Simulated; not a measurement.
CH8Si3, SMILES `C/[SiH]=[SiH]/[SiH3]` (charge 0, multiplicity 1).

Z-matrix (Å, degrees):
```
Si
H 1 1.4843
C 1 1.8678 2 113.73
H 3 1.0908 1 110.47 2 -175.74
H 3 1.0926 4 108.82 1 -121.72
H 3 1.0931 4 108.49 5 -117.21
Si 1 2.1436 2 117.69 3 -166.92
H 7 1.4854 1 118.60 2 -176.82
Si 7 2.3106 8 120.21 1 -155.32
H 9 1.4867 7 106.80 8 171.46
H 9 1.4883 10 108.90 7 -120.61
H 9 1.4884 10 109.29 11 -117.52
```
Charge 0, spin multiplicity 1.

Frozen-core energies in 6-31g from the program at a geometry from PBE0-D3(BJ)/def2-TZVP; the HF reference has <S^2> = 0.00 (restricted, and unstable towards unrestricted orbitals) and the T1 diagnostic is 0.011.

```csv
level,energy (Ha)
HF,-909.08920
MP2,-909.34615
CCSD,-909.40566
CCSD(T),-909.41320
```

Q: Estimate the energies of CCSDT and CCSDT(Q), and give each level's difference from CCSDT(Q).

A: 
```tsv
level	energy (Ha)	difference from CCSDT(Q) (mHa)
MP2	-909.34615	68.79
CCSD	-909.40566	9.28
CCSD(T)	-909.41320	1.74
CCSDT	-909.41437	0.57
CCSDT(Q)	-909.41494	0.00
```
